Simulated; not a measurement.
CH₆FGaOSi at its PBE0-D4/def2-TZVP geometry, where that method's forces vanish. Total charge 0; spin multiplicity 1. The bonds changed during the relaxation, so this is another structure than the one it started from.

```xyz
11

C    -0.3036    0.5347    1.3325
Si    1.0279    0.5889    0.0519
F     1.5079   -0.9110   -0.3024
Ga   -1.6984   -0.9666   -2.9188
O    -1.2334   -1.4893   -1.2446
H    -0.6414    1.5484    1.5660
H    -1.1508   -0.0416    0.9551
H     0.0567    0.0764    2.2563
H     2.2398    1.3015    0.5327
H     0.5693    1.2111   -1.2163
H    -0.3741   -1.8526   -1.0123
```

Q: What forces (eV/Å) does r2SCAN-D4/def2-TZVPP give on these atoms in the Gaussian-basis code of the program? (Estimate.)

A: The calculation gave: 
```
C1   0.018  0.006 -0.024
Si2  0.010  0.045 -0.008
F3  -0.008 -0.042 -0.008
Ga4  0.004 -0.021  0.050
O5  -0.032  0.046 -0.079
H6  -0.007 -0.028  0.009
H7   0.012  0.019  0.028
H8  -0.018  0.009 -0.012
H9  -0.030 -0.009 -0.009
H10  0.006 -0.007  0.027
H11  0.044 -0.018  0.026
```

Wall times of runs on this molecule (11 atoms): r2SCAN-D4/def2-TZVPP single point, 14 s; PBE0-D4/def2-TZVPP single point, 16 s; PBE0-D4/def2-TZVP relaxation, 4.6 min. They ran on 4 threads of Intel Xeon at 2.5 GHz. The hosts were shared, and the program was a development build.
